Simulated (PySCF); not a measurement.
The numbers below are computed, except where a source is named.
Zn2H3O4

Zn2H3O4 is a small molecule (built as: end group O), neutral, doublet. The structure, one conformer, was relaxed in the gas phase by PBE0-D3(BJ)/def2-SVP. No frequency run checks that it is a minimum.

SMILES: [O][Zn-]1[OH+][Zn-]([OH])[OH+]1

Coordinates in Å:
```
O1      1.300    2.087   -1.459
Zn2     0.485    0.776   -0.548
O3     -0.752   -0.647   -0.967
Zn4    -0.921   -1.425    0.779
O5     -1.789   -2.777    1.623
O6      0.310   -0.011    1.214
H7      1.851    2.645   -0.903
H8     -1.118   -0.917   -1.810
H9      0.676    0.246    2.062
```

EPR values by unrestricted PBE0, IGLO-III on O, def2-TZVP-core on Zn, pcH-1 on H (-core: s and p functions uncontracted, three tight s functions added).

(1) Predict g and the largest hyperfine couplings. Where does the spin sit?

(2) How do the isotropic couplings move with BHandHLYP?

## Answers

(1) g = 2.0030, 2.0078, 2.0651. The spin sits on O5 (102 %, bonded to 1 Zn) by Mulliken populations.
| atom | isotope | isotropic (MHz) | dipolar, principal values (MHz) |
| --- | --- | --- | --- |
| O5 | 17O | -34.0 | -264.9, 130.7, 134.2 |
| Zn4 | 67Zn | -60.8 | -7.4, 3.2, 4.2 |
| O6 | 17O | -2.3 | -2.1, 1.0, 1.1 |
| O3 | 17O | -2.2 | -2.0, 0.9, 1.1 |
| H9 | 1H | -0.2 | -1.8, -1.0, 2.7 |
| H8 | 1H | -0.1 | -1.7, -0.9, 2.7 |

(2) O5 -34.0 to -67.1 MHz, Zn4 -60.8 to -60.0 MHz, O6 -2.3 to -1.6 MHz, O3 -2.2 to -1.5 MHz.

Hyperfine couplings lack scalar relativity, which matters from Cu on.

Of two timed runs behind this (inputs of 9 atoms), the shorter needed 4.6 min of wall time and the longer 5.8 min, on one thread of Intel Xeon Platinum 8375C. The hosts were shared with other jobs.
